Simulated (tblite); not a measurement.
Species: C₃H₁₂O₂Si₃.
Numbering: `[SiH3:1][O:2]/[CH:3]=[CH:4]/[CH2:5][SiH2:6][O:7][SiH3:8]` (hydrogens: H9, H10, H11 on Si1; H12 on C3; H13 on C4; H14, H15 on C5; H16, H17 on Si6; H18, H19, H20 on Si8)

Cartesian coordinates in Å at the GFN2-xTB level; atoms count from 1:
```
atom  x, y, z in Å
Si1    3.070    1.382    0.272
O2     2.209    0.027    0.047
C3     1.083   -0.427    0.645
C4     0.396   -1.457    0.171
C5    -0.880   -1.935    0.763
Si6   -2.358   -1.274   -0.258
O7    -2.142    0.302   -0.546
Si8   -1.372    1.709   -0.794
H9     3.563    1.469    1.651
H10    4.128    1.146   -0.696
H11    2.264    2.576   -0.002
H12    0.779    0.092    1.547
H13    0.736   -1.945   -0.731
H14   -0.961   -1.586    1.793
H15   -0.900   -3.025    0.781
H16   -2.432   -1.936   -1.560
H17   -3.604   -1.357    0.501
H18   -1.027    2.246    0.522
H19   -0.191    1.467   -1.617
H20   -2.365    2.536   -1.477
```

Calculated harmonic vibrations of the isolated species, GFN2-xTB (tblite), most abundant isotopes, no scaling. The method is semi-empirical: single wavenumbers can be off by several per cent or more. Modes of hydrogen on silicon can be 10 to 20 % off. One conformer, not necessarily the lowest.

Harmonic wavenumbers (cm⁻¹): 32.2, 38.4, 61.1, 67.6, 84.0, 101.5, 120.0, 132.7, 177.0, 220.2, 315.0, 333.6, 424.3, 517.3, 549.3, 596.7, 599.1, 606.9, 614.2, 634.9, 682.4, 725.5, 744.4, 762.8, 764.7, 778.7, 782.1, 793.8, 805.8, 828.0, 835.9, 868.5, 994.4, 1042.3, 1096.5, 1157.8, 1195.3, 1208.6, 1265.0, 1314.0, 1466.1, 1710.7, 2213.4, 2245.5, 2249.2, 2253.6, 2262.9, 2273.3, 2284.7, 2351.5, 2982.6, 2991.9, 3017.8, 3081.2.

A = 1721, B = 636.5, C = 483.4 MHz; mass 164.015 u (most abundant isotopes); point group C1, symmetry number 1.

**Question.** Zero-point energy?

**Answer.** ½Σν̃ = 29128 cm⁻¹ = 83.28 kcal/mol.

**Question.** Give the ideal-gas entropy at 500 K and 1 bar in the rigid-rotor, harmonic-oscillator model (classical rotation).

**Answer.** Translation 43.79, rotation 32.33, vibration 73.68: S = 149.8 cal/(mol K).

**Question.** And Cp and H(500 K) − H(0)?

**Answer.** Cp = 68.80 cal/(mol K), of which vibrations give 60.86 (their classical limit is 54 R = 107.3); H(500 K) − H(0) = 21.25 kcal/mol without the zero-point energy, 17.28 from vibrations.

**Question.** How do the functions run with temperature in this model?

**Answer.** 
| T (K) | S (cal/(mol K)) | Cp (cal/(mol K)) | H − H(0) (kcal/mol) | G − H(0) (kcal/mol) | ln q(vib) |
| --- | --- | --- | --- | --- | --- |
| 150 | 92.3 | 30.8 | 3.17 | -10.67 | 6.31 |
| 250 | 111.0 | 43.7 | 6.89 | -20.85 | 10.45 |
| 298.15 | 119.2 | 49.7 | 9.14 | -26.40 | 12.32 |
| 400 | 135.4 | 60.5 | 14.77 | -39.37 | 16.12 |
| 600 | 162.9 | 75.4 | 28.48 | -69.29 | 23.08 |
| 900 | 196.4 | 89.3 | 53.37 | -123.39 | 32.34 |

q(vib) and H(0) count from the zero-point level.

**Question.** What must be added to the electronic energy to get the Gibbs energy at 500 K and 1 bar?

**Answer.** ZPE + [H(500 K) − H(0)] − T·S = 83.28 + 21.25 − 74.90 = 29.63 kcal/mol.

**Question.** Which modes carry the vibrational entropy at 500 K?

**Answer.** 32.2 cm⁻¹: 6.72; 38.4 cm⁻¹: 6.37; 61.1 cm⁻¹: 5.44; 67.6 cm⁻¹: 5.24; 84.0 cm⁻¹: 4.81; 101.5 cm⁻¹: 4.44 cal/(mol K); the other 48 give 40.65 together.

Hindered rotation and anharmonicity are outside this model. Other conformers, if any are populated, would add a mixing term that is left out. The structure is chiral; the term R ln 2 for an equal mix with its mirror image is left out.

The GFN2-xTB harmonic vibrations run behind this (20 atoms in its input) took 3.9 s on one thread of Intel Xeon at 2.5 GHz. The host was shared, so the time is rough.
